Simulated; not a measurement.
An input meant for (Me2Al-mu-Cl)2 (C4H12Al2Cl2) (charge 0, singlet; atoms displaced at random, 0.08 Å in each coordinate).

```yaml
crystal:
  periodic: [false, false, false]
  atoms:
    - {symbol: Al, position_ang: [-0.148989, 2.886143, 0.971232]}
    - {symbol: C, position_ang: [-3.331395, 4.481337, 0.292163]}
    - {symbol: C, position_ang: [2.467935, 4.092756, 2.927048]}
    - {symbol: Cl, position_ang: [1.151050, 1.005139, -2.738992]}
    - {symbol: Al, position_ang: [0.267378, -2.785509, -1.326907]}
    - {symbol: C, position_ang: [3.190459, -4.519637, -0.254188]}
    - {symbol: C, position_ang: [-2.503610, -4.616906, -2.866360]}
    - {symbol: Cl, position_ang: [-1.200726, -1.109172, 2.458382]}
    - {symbol: H, position_ang: [-4.295799, 5.182254, 2.087473]}
    - {symbol: H, position_ang: [-4.738718, 3.446595, -0.625064]}
    - {symbol: H, position_ang: [-3.284239, 6.254135, -0.670064]}
    - {symbol: H, position_ang: [2.228145, 4.732132, 4.867448]}
    - {symbol: H, position_ang: [4.217643, 2.716692, 3.202410]}
    - {symbol: H, position_ang: [3.282402, 5.753124, 1.968875]}
    - {symbol: H, position_ang: [4.515620, -5.000862, -1.887984]}
    - {symbol: H, position_ang: [3.278604, -6.437454, 0.693235]}
    - {symbol: H, position_ang: [4.915650, -3.426792, 0.837013]}
    - {symbol: H, position_ang: [-1.847411, -4.931063, -4.484343]}
    - {symbol: H, position_ang: [-3.285340, -6.017498, -2.325596]}
    - {symbol: H, position_ang: [-4.394301, -2.663116, -3.513709]}
basis:
  gaussian: {orbitals: 6-31G}
hamiltonian: {xc: {name: SVWN5}}
```

```sh
$ dft run in.yaml --threads 2 --pin off --events-out ev --progress --plain --max-ram 20480MiB --backend cuda --devices 0, --max-vram 18GiB
```

Shortened log:

```
Functional definition: SVWN5
1449 factors; integrals over basis functions are off by at most 2.7e-4 eV
mean field evaluation 1: about -42325.7019 eV, gradient 5.2e1 eV
mean field evaluation 2: about -41622.6690 eV, gradient 2.4e2 eV
mean field evaluation 4: about -42015.4245 eV, gradient 1.4e2 eV
mean field evaluation 8: about -42340.4561 eV, gradient 2.2e1 eV
mean field evaluation 16: about -42343.5518 eV, gradient 1.9e-1 eV
mean field evaluation 32: about -42343.5591 eV, gradient 3.5e-4 eV
mean field evaluation 64: about -42323.4498 eV, gradient 4.3e1 eV
mean field evaluation 96: about -42343.2563 eV, gradient 5.0e0 eV
mean field evaluation 128: about -42343.4654 eV, gradient 1.2e0 eV
mean field evaluation 160: about -42342.0836 eV, gradient 1.2e1 eV
mean field evaluation 192: about -42343.5558 eV, gradient 5.1e-2 eV
mean field evaluation 224: about -42343.5530 eV, gradient 1.8e-2 eV
mean field evaluation 256: about -42343.5198 eV, gradient 5.8e-1 eV
mean field evaluation 288: about -42343.5548 eV, gradient 4.1e-2 eV
mean field -42343.55908185 eV, -1556.0970947630 hartree, gradient 2.8e-6 eV, S^2 0.000000; 10 other end points of the search recorded, 0 dependent functions left out
reference -42343.55918641 eV, -1556.0970986053 hartree; 48, 48 occupied and 64, 64 virtual orbitals, 1449 factors
Total energy: -42343.55918641 eV, -1556.0970986053 hartree
```

In this input the coordinates are in bohr but typed as ångström. Self-consistency was reached. The result belongs to that input, not to the species as meant.

Cost: the calculation behind this (20 atoms in its input) took 7.5 s on one NVIDIA H100 GPU, with 2 threads of AMD EPYC 7R13. The host and GPU were shared with other jobs. The program was a development build.
